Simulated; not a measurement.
Consider the homolysis of the S–Si bond: `C[Si](N)(N)S` → `[SH]`• + `C[Si](N)N`•.

Calculated with an electronic-structure code (gas phase, PBE0-D4/def2-TZVP geometries, no zero-point term in ΔE). CCSD(T)/CBS adds triple-zeta CCSD(T) − MP2 to the extrapolated MP2 energy (def2 sets, frozen cores). This one scheme is used for every species. Functionals use def2-TZVPP. No spin–orbit coupling; open shells (•) take unrestricted orbitals. Each species was taken in one conformer, which may not be the lowest.

`C[Si](N)(N)S`:

```xyz
13

C    -0.421    1.492    0.237
Si    0.165   -0.258   -0.032
N    -1.194   -1.263    0.244
N     0.752   -0.709   -1.570
S     1.921   -0.561    1.190
H    -0.754    1.653    1.266
H    -1.258    1.717   -0.429
H     0.383    2.202    0.030
H    -1.081   -2.264    0.213
H    -1.872   -1.000    0.941
H     1.674   -0.459   -1.881
H     0.118   -0.891   -2.329
H     1.567    0.341    2.119
```

`[SH]`•:

```xyz
2

S     0.337    0.536    0.229
H    -0.337   -0.536   -0.229
```

`C[Si](N)N`•:

```xyz
11

C    -1.013   -0.988    0.706
Si   -0.341    0.490   -0.245
N     0.886    1.170    0.760
N     0.445    0.155   -1.732
H    -1.767   -1.512    0.117
H    -1.479   -0.676    1.645
H    -0.202   -1.688    0.933
H     1.389    1.982    0.439
H     0.749    1.204    1.758
H     1.382   -0.214   -1.779
H    -0.051    0.078   -2.602
```

```
        level  ΔE (eV)
       PBE-D4     4.16
      PBE0-D4     4.19
      ωB97X-V     4.30
       revPBE     3.82
      r2SCANh     4.07
    CAM-B3LYP     4.00
CCSD/def2-SVP     3.88
HF/def2-TZVPP     3.09
```

Q: What does CCSD(T)/CBS give? (Best estimate.)

A: the program gave: +4.31 eV. The listed levels differ from it by -0.15, -0.12, -0.01, -0.49, -0.24, -0.31, -0.43, -1.22 eV.

Largest T1 diagnostic among the species: 0.013.

From PBE to PBE0 (25 % exact exchange), in def2-TZVPP and without D4, ΔE moves by +0.04 eV. The D4 term adds +0.17 eV with B3LYP and +0.09 eV with PBE0; it sums over pairs of atoms, weighted by their polarisabilities, and B3LYP, whose exchange is more repulsive, gets the larger term. In def2-TZVPP, CCSD(T) changes the Hartree–Fock value by +1.07 eV (the triples alone add +0.10 eV) and MP2 changes it by +1.26 eV; breaking electron pairs costs correlation energy, which Hartree–Fock lacks.

B3LYP here is the variant with VWN-RPA as its local correlation; programs differ in this.

CCSD(T)/CBS has its own doubt, a few kJ/mol and more with outer-core shells, so smaller differences from it don't rank the levels.

Wall-clock times of runs on species here (2 to 13 atoms): PBE-D4/def2-TZVPP single point (3 runs), 0.97 to 3.1 s each; PBE0-D4/def2-TZVPP single point (3 runs), 1 to 4.1 s each; wB97X-V/def2-TZVPP single point (3 runs), 1.3 to 9.5 s each; PBE0-D4/def2-TZVP relaxation (3 runs), 1.9 to 34 s each; PBE0-D4/def2-TZVP vibrational analysis (3 runs), 3.9 s to 4.3 min each; CCSD(T)/def2-TZVPP single point (3 runs), 1.4 s to 16 min each. They ran on 2 to 4 threads of AMD EPYC 7R13 or Arm Neoverse V2 (where recorded). Some hosts were shared with other jobs. The program was a development build.
